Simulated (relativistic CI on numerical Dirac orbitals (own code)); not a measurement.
## Og⁷⁺: computed level list

These numbers are calculated, not measured: Dirac-Coulomb-Breit CI, KLI orbitals optimised for each configuration, a model potential for QED, unscaled Slater integrals (own radial code, finite nucleus).

Configuration list (outside the closed core [Rn] 5f14): 6d10.7s, 6d9.7s2, 6d10.7p, 6d10.7d, 6d9.7s.6f, 6d9.7s.7p, 6d10.7f, 6d10.6f, 6d10.7g, 6d10.8s, 6d9.7s.6g, 6d10.8p, 6d9.7s.7d, 6d9.7s.8s, 6d10.5g, 6d10.9s, 6d9.7s.8p, 6d10.6g, 6d10.9p, 6d9.7s.5g. Double excitations out of closed p, d and f shells are left out; levels of such configurations are missing from the list, as are those of other unlisted configurations, and high levels can miss mixing partners.

The lowest level is 6d10.7s 2S_1/2, with 100 % of that term; Hund's rules for 6d10.7s give 2S with J = 1/2, in agreement.

```tsv
No.	Configuration	Term	J	E (eV)	%	Lifetime (s)	jj configuration (%)
1	6d10.7s	2S	1/2	0.0000	100		7s (100)
2	6d9.7s2	2D	5/2	11.2798	100	2.00e-03	6d5/2^5 (100)
3	6d10.7p	2P°	1/2	14.8542	98	5.13e-10	7p1/2 (98)
4	6d9.7s2	2D	3/2	18.1171	100	3.19e-06	6d3/2^3 6d5/2^6 (100)
5	6d9.7s.7p	4P°	5/2	23.3544	42	1.01e-08	6d5/2^5 7s 7p1/2 (99)
6	6d9.7s.7p	4F°	7/2	25.3016	41	7.45e-10	6d5/2^5 7s 7p1/2 (98)
7	6d9.7s.7p	2F°	5/2	25.8404	41	9.12e-10	6d5/2^5 7s 7p1/2 (96)
8	6d9.7s.7p	2P°	3/2	25.9020	29	5.51e-10	6d5/2^5 7s 7p1/2 (93)
9	6d9.7s.7p	4F°	3/2	30.4645	72	6.67e-10	6d3/2^3 6d5/2^6 7s 7p1/2 (96)
10	6d10.7p	2P°	3/2	31.5769	89	9.53e-11	7p3/2 (89)
11	6d9.7s.7p	2F°	5/2	32.6611	44	6.57e-10	6d3/2^3 6d5/2^6 7s 7p1/2 (95)
12	6d9.7s.7p	4D°	1/2	33.3902	58	9.83e-11	6d3/2^3 6d5/2^6 7s 7p1/2 (96)
13	6d9.7s.7p	2P°	3/2	33.4570	33	7.92e-11	6d3/2^3 6d5/2^6 7s 7p1/2 (92)
14	6d9.7s.7p	4F°	9/2	40.6161	100	3.02e-05	6d5/2^5 7s 7p3/2 (100)
15	6d9.7s.7p	2D°	5/2	41.8963	41	3.03e-10	6d5/2^5 7s 7p3/2 (97)
16	6d9.7s.7p	4D°	7/2	42.0194	63	7.01e-08	6d5/2^5 7s 7p3/2 (97)
17	6d9.7s.7p	4P°	3/2	42.1651	38	6.95e-11	6d5/2^5 7s 7p3/2 (95)
18	6d9.7s.7p	2P°	1/2	42.6317	75	4.07e-11	6d5/2^5 7s 7p3/2 (96)
19	6d10.6f	2F°	7/2	43.3350	46	4.44e-11	6d5/2^5 7s 7p3/2 (52)
20	6d10.6f	2F°	5/2	44.1317	96	6.38e-09	6f5/2 (96)
21	6d9.7s.7p	2P°	3/2	44.2435	66	1.67e-11	6d5/2^5 7s 7p3/2 (97)
22	6d9.7s.7p	2D°	5/2	45.0891	65	2.10e-11	6d5/2^5 7s 7p3/2 (95)
23	6d10.6f	2F°	7/2	45.2884	48	4.27e-11	6f7/2 (48)
24	6d9.7s.7p	4P°	1/2	47.4416	69	3.19e-10	6d3/2^3 6d5/2^6 7s 7p3/2 (96)
25	6d9.7s.7p	4D°	3/2	48.4676	45	2.14e-10	6d3/2^3 6d5/2^6 7s 7p3/2 (97)
26	6d9.7s.7p	4D°	5/2	48.9412	30	2.76e-10	6d3/2^3 6d5/2^6 7s 7p3/2 (98)
27	6d9.7s.7p	2F°	7/2	49.0996	67	3.87e-10	6d3/2^3 6d5/2^6 7s 7p3/2 (92)
28	6d10.7d	2D	3/2	49.4139	99	2.80e-11	7d3/2 (99)
29	6d10.8s	2S	1/2	50.7379	99	4.38e-11	8s (99)
30	6d10.7d	2D	5/2	51.0463	99	6.55e-11	7d5/2 (99)
```

Energies count from the lowest computed level; ° marks odd parity; lifetimes are radiative, by E1, M1, E2 decay to levels of this space only. Filled j subshells are mostly left out of the jj labels.

The mean weight of the leading LS term, summed over parents, in these 30 levels is 66 %, and that of the leading jj configuration (from the same eigenvectors) 93 %, so jj coupling describes them better and the LS labels are nominal.

At this charge configurations can still be misplaced by up to about 7 % of their energy. Levels and lines within the n = 5 or 6 shells can be off by up to 10 % or somewhat more, and those that change n by about 2 %, since core polarisation is missing.

LS names give the leading component of a level, which can be under half, so a name can repeat, a term be missing and a line seem to break the LS rules.

The run behind this took 3.4 s on one thread of AMD EPYC 7B13 (Zen 3). The host was shared with other jobs.
